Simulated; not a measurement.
Fe3+, 23 electrons, occupied as [Ar] 3d5 (the NIST ground configuration).

Method: Dirac Kohn-Sham, LDA (Slater exchange, Perdew-Wang correlation), spin-unpolarised, spherical densities, point nucleus; open shells fill j = l - 1/2 first; computed with a radial shooting solver on a logarithmic mesh with Libxc functionals.

Energy parts (hartree):
total: -1268.02327
kinetic: 1285.16996
electron-nucleus: -3005.81854
Hartree: 504.89018
exchange-correlation: -52.26487

Orbitals (lengths in bohr, moments of r in powers of bohr):
| orbital | occ. | eigenvalue (hartree) | <r^4> | <1/r> | small-component weight |
|---|---|---|---|---|---|
| 1s1/2 | 2 | -257.9710 | 0.00005464 | 25.93 | 8.72e-03 |
| 2s1/2 | 2 | -31.45023 | 0.01246 | 5.567 | 1.60e-03 |
| 2p1/2 | 2 | -27.34971 | 0.009232 | 5.521 | 1.58e-03 |
| 2p3/2 | 4 | -26.89223 | 0.009641 | 5.423 | 1.56e-03 |
| 3s1/2 | 2 | -4.80107 | 0.9036 | 1.764 | 3.55e-04 |
| 3p1/2 | 2 | -3.59804 | 1.189 | 1.643 | 3.17e-04 |
| 3p3/2 | 4 | -3.53955 | 1.239 | 1.621 | 3.12e-04 |
| 3d3/2 | 4 | -1.60157 | 3.356 | 1.317 | 2.17e-04 |
| 3d5/2 | 1 | -1.59499 | 3.402 | 1.312 | 2.16e-04 |

The highest occupied level is 3d5/2 at -43.402 eV. Summed over all electrons, <r^2> = 13.27 bohr^2, which gives a Langevin (diamagnetic) susceptibility term of -10.5 x 10^-6 cm^3/mol. For comparison, the ionisation energy in NIST's Atomic Spectra Database is 54.91 eV (measured). In exact Kohn-Sham theory the highest level is minus the ionisation energy, but local and semilocal functionals leave it too shallow, through self-interaction and a potential that decays too fast; potentials with the right tail come closer.

Beside tabulated values, note that spin-unpolarised runs miss the spin-polarisation part of the exchange energy of open shells.

Cost: the run behind this took 0.06 s (wall time) on one thread (processor not recorded).
